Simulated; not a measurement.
The numbers below are computed, except where a source is named.
Ru+, 43 electrons, occupied as [Kr] 4d7. Level of theory: Dirac Kohn-Sham, PBEsol, spin-unpolarised, spherical densities, point nucleus; open shells fill j = l - 1/2 first (a radial shooting solver on a logarithmic mesh with Libxc functionals).

Unscreened Slater integrals over Kohn-Sham orbitals (cm^-1). Large and small components are both included.

| integral | value |
|---|---|
| F0(4d5/2,4d5/2) | 121470 |
| F2(4d5/2,4d5/2) | 59129 |
| F4(4d5/2,4d5/2) | 38109 |
| F0(4d5/2,4d3/2) | 122270 |
| F2(4d5/2,4d3/2) | 59538 |
| G2(4d5/2,4d3/2) | 59516 |
| G4(4d5/2,4d3/2) | 38372 |
| F0(4d5/2,4p3/2) | 141350 |
| F2(4d5/2,4p3/2) | 67113 |
| G1(4d5/2,4p3/2) | 83095 |
| G3(4d5/2,4p3/2) | 50301 |
| F0(4d5/2,4p1/2) | 142640 |
| G3(4d5/2,4p1/2) | 49619 |
| F0(4d3/2,4d3/2) | 123080 |
| F2(4d3/2,4d3/2) | 59965 |
| F0(4d3/2,4p3/2) | 142560 |
| F2(4d3/2,4p3/2) | 68032 |
| G1(4d3/2,4p3/2) | 84532 |
| G3(4d3/2,4p3/2) | 51193 |
| F0(4d3/2,4p1/2) | 143890 |
| G1(4d3/2,4p1/2) | 83535 |
| F0(4p3/2,4p3/2) | 173420 |
| F2(4p3/2,4p3/2) | 90728 |
| F0(4p3/2,4p1/2) | 175810 |
| G2(4p3/2,4p1/2) | 91776 |
| F0(4p1/2,4p1/2) | 178320 |

Time and hardware: the calculation behind this took 0.11 s of wall time on one thread (processor not recorded).
